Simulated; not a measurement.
Ideal-gas functions of Cl2FH3OSi2 (`O[Si@H](Cl)[Si@H](F)Cl`) at 298.15 K and 1 bar, from a frequency run at PBE0-D4/def2-TZVP.

Molar mass 165.1 g/mol, point group C1 (symmetry number 1), electronic degeneracy 1, moments of inertia 269.467, 509.961, 586.199 u Å². Harmonic wavenumbers (cm⁻¹, unscaled): 27, 77, 82, 200, 223, 256, 299, 331, 407, 534, 575, 756, 772, 789, 808, 874, 912, 935, 2235, 2261, 3896.

Use S(trans) = R[1.5 ln M + 2.5 ln T − 1.1517]; rotational temperatures θ = 24.2544 K / I; S(rot) = R[ln(√π/σ · √(T³/θAθBθC)) + 1.5]; for each mode x = 1.438777 ν̃/T, S = R[x/(eˣ − 1) − ln(1 − e⁻ˣ)] and H = RT x/(eˣ − 1); 1 cm⁻¹ = 0.0119627 kJ/mol; R = 8.31446 J/(mol·K).

Task: By hand: the entropy, in J/(mol·K).

Result: Translation 172.5. Rotation: θ = 0.09, 0.0476, 0.0414 K, giving 124.2. Vibration, mode by mode: 25.26, 16.59, 16.08, 8.92, 8.09, 7.07, 5.95, 5.25, 3.92, 2.42, 2.07, 1.03, 0.97, 0.91, 0.84, 0.65, 0.56, 0.51, 0.00, 0.00, 0.00, in all 107.1. Electronic 0.0. Sum 403.8 J/(mol·K).

Task: By hand: H − E and G − E in kJ/mol, counted from the electronic energy.

Result: Zero-point energy ½ × 17249 × 0.0119627 = 103.2; thermal vibration 15.7; translation, rotation and pV give 4 RT = 9.9. H − E = 128.8 kJ/mol, and G − E = 128.8 − 298.15 × 403.8/1000 = 8.4 kJ/mol.

Vibration gives 27 % of the entropy, 57.9 J/(mol·K) of it from the modes under 150 cm⁻¹: soft modes count most, and the harmonic formula is weakest for them. The sum counts one conformer and one mirror image; others add a mixing term.

Wall times of runs on this molecule (9 atoms): PBE0-D4/def2-TZVP relaxation, 75 s; PBE0-D4/def2-TZVP vibrational analysis, 3 min. They ran on 4 threads of Arm Neoverse V2. The hosts were shared with other jobs. The program was a development build.
